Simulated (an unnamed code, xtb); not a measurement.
## Two isomers of C6H5NP2

Structure a: `CC1=CP=CP=C1C#N`, a singlet. Structure b: `CC1=CP=C(C#N)P=C1`, a singlet. Both are isolated molecules in the gas phase, relaxed with r2SCAN-D4/def2-SVP.

a (Å):

```json
{"atom": "C", "x (Å)": "0.2068", "y (Å)": "-0.8917", "z (Å)": "1.6559"}
{"atom": "C", "x (Å)": "-0.8544", "y (Å)": "0.1589", "z (Å)": "1.4574"}
{"atom": "C", "x (Å)": "-1.9751", "y (Å)": "0.1625", "z (Å)": "2.2966"}
{"atom": "C", "x (Å)": "-3.0359", "y (Å)": "2.3280", "z (Å)": "1.0414"}
{"atom": "C", "x (Å)": "-0.6694", "y (Å)": "1.1096", "z (Å)": "0.4173"}
{"atom": "C", "x (Å)": "0.5174", "y (Å)": "0.9986", "z (Å)": "-0.3697"}
{"atom": "N", "x (Å)": "1.4860", "y (Å)": "0.9121", "z (Å)": "-1.0160"}
{"atom": "P", "x (Å)": "-3.3578", "y (Å)": "1.2180", "z (Å)": "2.3356"}
{"atom": "P", "x (Å)": "-1.7149", "y (Å)": "2.4475", "z (Å)": "-0.0649"}
{"atom": "H", "x (Å)": "0.3420", "y (Å)": "-1.4889", "z (Å)": "0.7397"}
{"atom": "H", "x (Å)": "-0.0477", "y (Å)": "-1.5672", "z (Å)": "2.4832"}
{"atom": "H", "x (Å)": "1.1832", "y (Å)": "-0.4260", "z (Å)": "1.8664"}
{"atom": "H", "x (Å)": "-1.9977", "y (Å)": "-0.6255", "z (Å)": "3.0605"}
{"atom": "H", "x (Å)": "-3.8076", "y (Å)": "3.0969", "z (Å)": "0.8927"}
```

b (Å):

```xyz
14

C    -2.5660   -1.1077    0.4977
C    -1.5816   -0.0532    0.9373
C    -1.6145    0.3819    2.2722
C     0.5022    2.0703    1.8681
C     1.4533    3.0410    2.2932
C    -0.6520    0.4317    0.0032
N     2.2339    3.8369    2.6431
P    -0.6218    1.5297    3.1093
P     0.6217    1.5942    0.1785
H    -2.7896   -1.0312   -0.5761
H    -2.1453   -2.1125    0.6761
H    -3.5077   -1.0423    1.0617
H    -2.3895   -0.0646    2.9096
H    -0.7253    0.0217   -1.0131
```

Quicker runs give these differences E(b) − E(a): GFN2-xTB −0.17 kcal/mol; HF/STO-3G −1.77 kcal/mol (at GFN2-xTB geometries); r2SCAN-D4/def2-SVP//GFN2-xTB +0.60 kcal/mol.

**Question.** Estimate E(b) − E(a) at the level CCSD(T)/def2-SVP + ΔMP2/def2-TZVPP.

**Answer.** Too close to call at this level: CCSD(T)/def2-SVP + ΔMP2/def2-TZVPP gives E(b) − E(a) = +0.89 kcal/mol.

How the difference moves with the method:

| level | geometry | E(b) − E(a) (kcal/mol) | departure from the last row (kcal/mol) | job, with rough time for the two |
| --- | --- | --- | --- | --- |
| GFN2-xTB | GFN2-xTB | −0.17 | −1.06 | optimisation |
| HF/STO-3G | GFN2-xTB | −1.77 | −2.66 | single point, 0.6 s |
| r2SCAN-D4/def2-SVP//GFN2-xTB | GFN2-xTB | +0.60 | −0.28 | single point, 5.6 s |
| r2SCAN-D4/def2-SVP | r2SCAN-D4/def2-SVP | +0.57 | −0.32 | optimisation, 44 s |
| HF/def2-SVP | r2SCAN-D4/def2-SVP | −0.15 | −1.04 | part of the CCSD(T) run |
| MP2/def2-SVP | r2SCAN-D4/def2-SVP | +0.41 | −0.48 | part of the CCSD(T) run |
| CCSD(T)/def2-SVP | r2SCAN-D4/def2-SVP | +0.35 | −0.54 | single point |
| CCSD(T)/def2-SVP + ΔMP2/def2-TZVPP | r2SCAN-D4/def2-SVP | +0.89 |  | single point, 2.3 min |

As drawn, both hold the same kinds of bond in the same numbers.

The largest departure from CCSD(T)/def2-SVP + ΔMP2/def2-TZVPP is that of HF/STO-3G, 2.66 kcal/mol. A small imaginary or near-zero mode remains, so no thermal terms are given. The last row adds to CCSD(T) the change of the MP2 difference between the two basis sets, here +0.54 kcal/mol.

The correlated steps freeze 17 core orbitals. Codes used: unnamed code, xtb 6.7.1; the last row on 4 threads of Arm Neoverse V1 on a shared host.
